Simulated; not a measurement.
`C[SiH2][SiH]([AlH2])Cl` + `OB(O)[TeH]` → `C[SiH2][Te]B(O)O` + `[AlH2][SiH2]Cl`  (cleavage of the Si–Si bond)

Isolated molecules relaxed with PBE0-D4/def2-TZVP; ΔE leaves out vibrations. CCSD(T)/CBS is the MP2 limit (def2-TZVPP, def2-QZVPP) plus CCSD(T) − MP2 in def2-TZVPP, frozen cores. DFT in def2-TZVPP. B3LYP here is the variant with VWN-RPA as its local correlation; programs differ in this. def2 core potentials past Kr. For Te outer-core shells are correlated without core-valence functions, which leaves a few kJ/mol of doubt a bond. Each species was taken in one conformer, which may not be the lowest.

```tsv
level	ΔE (kJ/mol)
r2SCAN-D4	-57.1
B3LYP-D4	-59.4
B2PLYP	-64.5
PBE	-50.0
B3LYP	-59.0
HF/def2-TZVPP	-73.1
SCS-MP2/def2-TZVPP	-72.0
SCS-MP2/def2-QZVPP	-74.4
```

What does CCSD(T)/CBS give? (An estimate is asked.)

The program gave: -66.3 kJ/mol. The listed levels differ from it by 9.2, 6.9, 1.8, 16.3, 7.3, -6.8, -5.7, -8.1 kJ/mol.

Largest T1 diagnostic among the species: 0.012.

From PBE to PBE0 (25 % exact exchange), in def2-TZVPP and without D4, ΔE moves by −6.0 kJ/mol.

CCSD(T)/CBS has its own doubt, a few kJ/mol and more with outer-core shells, so smaller differences from it don't rank the levels.

Wall times of runs on species here: PBE0-D4/def2-TZVP vibrational analysis (2 runs), 69 to 92 s each. They ran on 2 threads of Arm Neoverse V1 (where recorded). Some shared hosts; development build.
